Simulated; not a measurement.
Task: These are the eigenvalues of the occupied orbitals of an atom or ion with whole-number occupations (eV). All-electron calculation, scalar-relativistic Kohn-Sham, SCAN, spin-polarised, spherical densities, finite nucleus; meta-GGA in the generalised Kohn-Sham scheme; Fermi nuclear charge, rms radius of each element as measured or else 0.836 A^(1/3) + 0.57 fm. Program: a radial shooting solver on a logarithmic mesh with Libxc functionals.

1s up: -98684.91
1s down: -98684.86
2s up: -18019.91
2s down: -18019.88
2p up: -15283.82
2p down: -15283.77
3s up: -4449.140
3s down: -4449.104
3p up: -3671.635
3p down: -3671.591
3d up: -2923.698
3d down: -2923.649
4s up: -1083.374
4s down: -1083.324
4p up: -827.7189
4p down: -827.6754
4d up: -545.3627
4d down: -545.2992
4f up: -238.8336
4f down: -238.7410
5s up: -224.7867
5s down: -224.7504
5p down: -150.3279
5p up: -150.2996
5d up: -67.0150
5d down: -66.8287
6s up: -41.9534
6s down: -40.0100
6p up: -26.1676
6p down: -24.1421

Which element is it, and in what charge state? The configuration may be excited. Open shells, if any, are filled with parallel spins first.

Result: Z = 86, radon, charge +2: Rn2+ in [Hg] 6p4. The list shows which subshells hold electrons but not how many an open one holds; the 1s level, -3626.6 hartree, gives Z - s = 85.2 by -(Z - s)^2/2, which with screening and relativity narrows Z to a few neighbours, and the depths of the outer levels then fix element, charge and occupations together.

The run behind this needed 0.33 s (wall time) on one thread (processor not recorded).
